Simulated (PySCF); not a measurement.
Intended: C4H11B (SMILES CBC(C)C), singlet, at a GFN2-xTB geometry, TPSS/6-31G (PySCF).

The PySCF input:
```python
from pyscf import gto, scf, dft

mol = gto.M(
    atom='''
B    -0.497714    0.858757    0.635823
H    -1.370885    0.898104    1.418888
C     0.528815    2.042876    0.531530
H     1.524026    1.693779    0.807751
H     0.294693    2.894363    1.165410
H     0.622654    2.405376   -0.491233
C    -0.411011   -0.401250   -0.321738
C    -0.781529   -1.715420    0.381536
C     0.911329   -0.582278   -1.073734
H    -1.190656   -0.224883   -1.079831
H    -0.818180   -2.539234   -0.329919
H    -0.040507   -1.956684    1.140953
H    -1.751467   -1.635104    0.865841
H     1.152780    0.302098   -1.657661
H     0.856624   -1.432807   -1.752097
H     1.723867   -0.762357   -0.372783
''',
    basis='6-31g',
    charge=0,
    spin=0,
    verbose=3,
)

mf = dft.RKS(mol)
mf.xc = ',tpss'
mf.kernel()
```

The log (banner, timings and long lists left out):

```
converged SCF energy = -155.854213257816
```

**Question.** What went wrong, and how is it mended?

**Answer.** A comma was put ahead of the name, which keeps the correlation part alone. The run ends without an error, but with the wrong result: -155.85421 Eh against -183.88616 Eh for the correct input (28.03 Eh). Signs: functional in use ,tpss in place of tpss. Mend: 'tpss'.
```diff
 mf = dft.RKS(mol)
-mf.xc = ',tpss'
+mf.xc = 'tpss'
 mf.kernel()
```
